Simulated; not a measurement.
Results of a calculation; reference values are marked as such.
Problem. Coulomb parameter of the 5f shell of the mendelevium ion Md3+ in the model configuration [Rn] 5f10.5 7p1.5, as a second difference U = [E(n + 0.25) + E(n - 0.25) - 2 E(n)] / (0.25)^2 with all orbitals relaxed. "Bare": the charge of the atom changes with n. "Screened": the 7p shell takes up the change at fixed total charge, which measures U(5f,5f) + U(7p,7p) - 2 U(5f,7p). Level of theory: scalar-relativistic Kohn-Sham, BLYP, spin-unpolarised, spherical densities, point nucleus (a radial shooting solver on a logarithmic mesh with Libxc functionals). Estimate both.

Solution. U(bare) = 16.995 eV, U(screened by 7p) = 7.053 eV, against the Slater integral F0(5f,5f) = 25.013 eV with frozen orbitals.

Timing: 5 timed runs behind this took 0.27 s of wall time each, on one thread (processor not recorded).
